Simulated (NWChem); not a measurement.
```json
[
 {"": "A", "SMILES": "[PH2][InH2]", "formula": "InPH4", "geometry optimised at": "PBE0/def2-SVP"},
 {"": "B", "SMILES": "[F][V](=[NH])([F])[F]", "formula": "VNHF3", "geometry optimised at": "PBE0/def2-SVP"},
 {"": "C", "SMILES": "[Cl][GeH2][NH2]", "formula": "GeNH4Cl", "geometry optimised at": "PBE0/def2-SVP"},
 {"": "D", "SMILES": "[NH3]->[Mg]([Cl])(<-[NH3])[F]", "formula": "MgN2H6ClF", "geometry optimised at": "PBE0/def2-SVP"}
]
```

### Question
Rank by dipole moment, lowest first, as NWChem gives it at B3LYP/def2-SVPD; def2 core potentials past Kr. Flexible species stand in one conformer each, which need not be the lowest.

### Answer
A (0.62 D), C (1.78 D), B (2.49 D), D (7.21 D)
